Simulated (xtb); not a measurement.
xtb input (GFN2-xTB):

```bash
xtb mol.xyz --gfn 2 --ohess tight --chrg 0 --uhf 0
```
mol.xyz:
```
3

F     -1.21636664    -0.36617490     0.02118920
S     -0.01830294     0.69363098     0.01271364
F      1.24966568    -0.35399457    -0.02507555
```

Output:

```
           -------------------------------------------------
          |                Calculation Setup                |
           -------------------------------------------------

           -------------------------------------------------
          |                 G F N 2 - x T B                 |
           -------------------------------------------------

        Reference                      10.1021/acs.jctc.8b01176
      * Hamiltonian:
        H0-scaling (s, p, d)           1.850000    2.230000    2.230000
        zeta-weighting                 0.500000
      * Dispersion:
        s8                             2.700000
        a1                             0.520000
        a2                             5.000000
        s9                             5.000000
      * Repulsion:
        kExp                           1.500000    1.000000
        rExp                           1.000000
      * Coulomb:
        alpha                          2.000000
        third order                    shell-resolved
        anisotropic                    true
        a3                             3.000000
        a5                             4.000000
        cn-shift                       1.200000
        cn-exp                         4.000000
        max-rad                        5.000000

          ...................................................
          :                      SETUP                      :
          :.................................................:
          :  # basis functions                  18          :
          :  # atomic orbitals                  17          :
          :  # shells                            7          :
          :  # electrons                        20          :
          :  max. iterations                   250          :
          :  Hamiltonian                  GFN2-xTB          :
          :  restarted?                      false          :
          :  GBSA solvation                  false          :
          :  PC potential                    false          :
          :  electronic temp.          300.0000000     K    :
          :  accuracy                    1.0000000          :
          :  -> integral cutoff          0.2500000E+02      :
          :  -> integral neglect         0.1000000E-07      :
          :  -> SCF convergence          0.1000000E-05 Eh   :
          :  -> wf. convergence          0.1000000E-03 e    :
          :  Broyden damping             0.4000000          :
          :  net charge                          0          :
          :  unpaired electrons                  0          :
          ...................................................

 iter      E             dE          RMSdq      gap      omega  full diag
   1    -12.6814565 -0.126815E+02  0.131E+01    3.31       0.0  T
   2    -12.6922866 -0.108302E-01  0.511E+00    2.90       1.0  T
   3    -12.6930460 -0.759411E-03  0.111E+00    2.64       1.0  T
   4    -12.6931291 -0.830343E-04  0.245E-01    2.58       1.0  T
   5    -12.6931327 -0.362503E-05  0.734E-02    2.59       1.0  T
   6    -12.6931334 -0.686595E-06  0.293E-02    2.59       2.0  T
[...]
It seems to be the C2v point group
     1   9 F    1.170 --     2 S    1.126
     2  16 S    2.252 --     1 F    1.126     3 F    1.126
     3   9 F    1.170 --     2 S    1.126
 ---------------------------------------------------------------------------

Topologies differ in total number of bonds
Writing topology from bond orders to xtbtopo.mol

molecular dipole:
                 x           y           z       tot (Debye)
 q only:       -0.009       0.865       0.012
   full:       -0.007       0.701       0.009       1.782
molecular quadrupole (traceless):
                xx          xy          yy          xz          yz          zz
 q only:       -2.561      -0.033       1.700       0.064       0.019       0.862
  q+dip:       -3.145      -0.035       0.998       0.099      -0.008       2.147
   full:       -2.382      -0.031       1.449       0.062       0.014       0.933

           -------------------------------------------------
          |                Geometry Summary                 |
           -------------------------------------------------

      molecular mass/u    :       70.0615937
   center of mass at/Å    :        0.0036034       0.1251144       0.0047482
  moments of inertia/u·Å² :        0.2019329E+02   0.5715954E+02   0.7735283E+02
rotational constants/cm⁻¹ :        0.8348134E+00   0.2949225E+00   0.2179317E+00

           -------------------------------------------------
          |               Frequency Printout                |
           -------------------------------------------------
 projected vibrational frequencies (cm⁻¹)
eigval :       -0.00    -0.00    -0.00    -0.00     0.00     0.00
eigval :      271.53   671.78   724.35
 reduced masses (amu)
   1: 27.55   2: 25.04   3: 28.31   4: 19.00   5: 21.97   6: 19.00   7: 21.18   8: 24.23
   9: 23.90
 IR intensities (km·mol⁻¹)
   1:  1.73   2:  0.00   3:  1.71   4:  1.42   5:  2.00   6:  1.52   7: 11.12   8:219.94
   9:140.44
 Raman intensities (Ä⁴*amu⁻¹)
   1:  0.00   2:  0.00   3:  0.00   4:  0.00   5:  0.00   6:  0.00   7:  0.00   8:  0.00
   9:  0.00
 output can be read by thermo (or use thermo option).
 writing <g98.out> molden fake output.
 recommended (thermochemical) frequency scaling factor: 1.0
           -------------------------------------------------
          |             Thermodynamic Functions             |
           -------------------------------------------------

c2v symmetry found (for desy threshold:  0.10E+00) used in thermo

          ...................................................
          :                      SETUP                      :
          :.................................................:
          :  # frequencies                           3      :
          :  # imaginary freq.                       0      :
          :  linear?                             false      :
          :  only rotor calc.                    false      :
          :  symmetry                              c2v      :
          :  rotational number                       2      :
          :  scaling factor                  1.0000000      :
          :  rotor cutoff                   50.0000000 cm⁻¹ :
          :  imag. cutoff                  -20.0000000 cm⁻¹ :
          :.................................................:

    mode    ω/cm⁻¹     T·S(HO)/kcal·mol⁻¹    T·S(FR)/kcal·mol⁻¹   T·S(vib)
   ------------------------------------------------------------------------
       1    271.53    -0.47300 ( 99.89%)    -0.55494 (  0.11%)    -0.47310
   ------------------------------------------------------------------------

   temp. (K)  partition function   enthalpy   heat capacity  entropy
                                   cal/mol     cal/K/mol   cal/K/mol   J/K/mol
 298.15  VIB   1.47                  429.697      3.393      2.207
         ROT  0.114E+05              888.752      2.981     21.547
         INT  0.168E+05             1318.449      6.373     23.754
         TR   0.567E+27             1481.254      4.968     38.640
         TOT                        2799.7028    11.3416    62.3935   261.0544

       T/K    H(0)-H(T)+PV         H(T)/Eh          T*S/Eh         G(T)/Eh
Note: The following floating-point exceptions are signalling: IEEE_DENORMAL
normal termination of xtb
   ------------------------------------------------------------------------
    298.15    0.446161E-02    0.826083E-02    0.296452E-01   -0.213843E-01
   ------------------------------------------------------------------------

         :::::::::::::::::::::::::::::::::::::::::::::::::::::
         ::                  THERMODYNAMIC                  ::
         :::::::::::::::::::::::::::::::::::::::::::::::::::::
         :: total free energy         -12.708015272855 Eh   ::
         ::.................................................::
         :: total energy              -12.686630932707 Eh   ::
         :: zero point energy           0.003799216406 Eh   ::
         :: G(RRHO) w/o ZPVE           -0.025183556554 Eh   ::
         :: G(RRHO) contrib.           -0.021384340148 Eh   ::
         :::::::::::::::::::::::::::::::::::::::::::::::::::::

optimized geometry written to: xtbopt.xyz

           -------------------------------------------------
          | TOTAL ENERGY              -12.686630932707 Eh   |
          | TOTAL ENTHALPY            -12.678370105876 Eh   |
          | TOTAL FREE ENERGY         -12.708015272855 Eh   |
          | GRADIENT NORM               0.000028777158 Eh/α |
          | HOMO-LUMO GAP               2.489258726909 eV   |
           -------------------------------------------------

------------------------------------------------------------------------
------------------------------------------------------------------------
 total:
 SCF:
 ANC optimizer:
 analytical hessian:
```
